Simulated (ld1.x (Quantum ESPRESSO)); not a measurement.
**Logarithmic derivatives: magnesium, ultrasoft**

magnesium, ultrasoft, made with ld1.x (Quantum ESPRESSO) 7.5 (PBE, scalar-relativistic). Core [He], reference 2s2 2p6 3s0 3p0 (charge +2). Waves: 2s (bound): rcut 1.10, rcutus 1.30 bohr; 3s (bound, empty): rcut 1.10, rcutus 1.30 bohr; 2p (bound): rcut 1.00, rcutus 1.10 bohr; 3p (bound, empty): rcut 1.00, rcutus 1.10 bohr; 3d channel at -0.05 Ry: rcut 0.95, rcutus 1.05 bohr; 3d channel at 1 Ry: rcut 0.95, rcutus 1.05 bohr. Local part: all-electron potential smoothed inside 0.85 bohr (lloc = -1). Core correction: a·sin(br)/r model core, default radius (core density twice the valence density). Augmentation charge: built from norm-conserving waves at rcut, not smoothed further.

The phase is arctan(r·u′/u) with u = r·R(r), unwrapped; energies in Ry, scanned from -9 to 5 Ry. A pole is an energy at which the radial function vanishes at the test radius. The pseudo phase is shifted by a multiple of π to meet the all-electron one at the reference energy, and phase errors are pseudo minus all-electron; the curves can meet again beyond the range given. Levels narrower than the energy grid can be missing from the lists of poles.

For each channel, where are the poles, and over which energies does the pseudopotential scatter like the atom?

| channel | radius (bohr) | reference energy (Ry) | poles, all-electron | poles, pseudo | unbroken range about the reference energy with phases within 0.05 rad | phase error 1 Ry above the reference energy (rad) |
| --- | --- | --- | --- | --- | --- | --- |
| s | 1.40 | -1.35 | -6.74 | -2.65 | not even at the reference energy | +0.389 |
| p | 1.40 | -0.95 | -4.26 | -0.14, 2.80 | not even at the reference energy | +0.458 |
| d | 1.40 | -0.05 | none | none | not even at the reference energy | +0.522 |

A Bessel basis up to 400 Ry misses an occupied level by 4.69 Ry, so cutoffs and ghosts were not judged. Its overlap operator is not positive definite in a basis up to 400 Ry (lowest eigenvalue s -0.15), so the file is unfit for use: the generalised eigenproblem breaks down once the basis is large enough, and its test numbers describe a broken file. The potential misses its own reference levels by up to 52.4 eV, so it is not fit for use.

Phases in the p channel:

| E (Ry) | all-electron | pseudo |
| --- | --- | --- |
| -9.00 | 1.267 | 1.337 |
| -8.52 | 1.249 | 1.331 |
| -8.04 | 1.226 | 1.324 |
| -7.56 | 1.196 | 1.316 |
| -7.08 | 1.153 | 1.307 |
| -6.60 | 1.085 | 1.297 |
| -6.12 | 0.953 | 1.286 |
| -5.64 | 0.589 | 1.273 |
| -5.16 | -0.629 | 1.257 |
| -4.68 | -1.374 | 1.237 |
| -4.20 | -1.589 | 1.213 |
| -3.72 | -1.688 | 1.179 |
| -3.24 | -1.751 | 1.132 |
| -2.76 | -1.798 | 1.056 |
| -2.28 | -1.839 | 0.911 |
| -1.80 | -1.879 | 0.540 |
| -1.32 | -1.920 | -0.507 |
| -0.84 | -1.965 | -1.260 |
| -0.36 | -2.017 | -1.509 |
| 0.12 | -2.080 | -1.625 |
| 0.60 | -2.158 | -1.696 |
| 1.08 | -2.261 | -1.752 |
| 1.56 | -2.400 | -1.808 |
| 2.04 | -2.591 | -1.901 |
| 2.52 | -2.853 | -3.120 |
| 3.00 | -3.178 | -4.823 |
| 3.48 | -3.514 | -4.917 |
| 3.96 | -3.799 | -4.964 |
| 4.44 | -4.011 | -5.000 |
| 4.92 | -4.164 | -5.034 |

The calculation behind this needed 2.3 s of wall time on one thread (processor not recorded).
